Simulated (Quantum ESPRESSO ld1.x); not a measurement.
Cf+, 97 electrons, occupied as [Rn] 5f9 7s1 7p1 (not the ground configuration). Calculated with ld1.x of Quantum ESPRESSO 7.5: scalar-relativistic Kohn-Sham, LDA (Slater exchange, Perdew-Wang correlation), spin-polarised, spherical densities, point nucleus; open shells are filled with parallel spins first.

X-ray form factor f0, the Fourier transform of the density (f0(0) = 97):

| sin(theta)/lambda (1/angstrom) | f0 (electrons) |
|---|---|
| 0.05 | 95.557 |
| 0.1 | 92.070 |
| 0.15 | 87.772 |
| 0.2 | 83.190 |
| 0.25 | 78.529 |
| 0.3 | 73.980 |
| 0.4 | 65.790 |
| 0.5 | 59.045 |
| 0.6 | 53.498 |
| 0.8 | 44.809 |
| 1 | 38.273 |
| 1.25 | 32.008 |
| 1.5 | 26.984 |
| 2 | 19.540 |

The run behind this needed 1.1 s of wall time on one thread (processor not recorded).
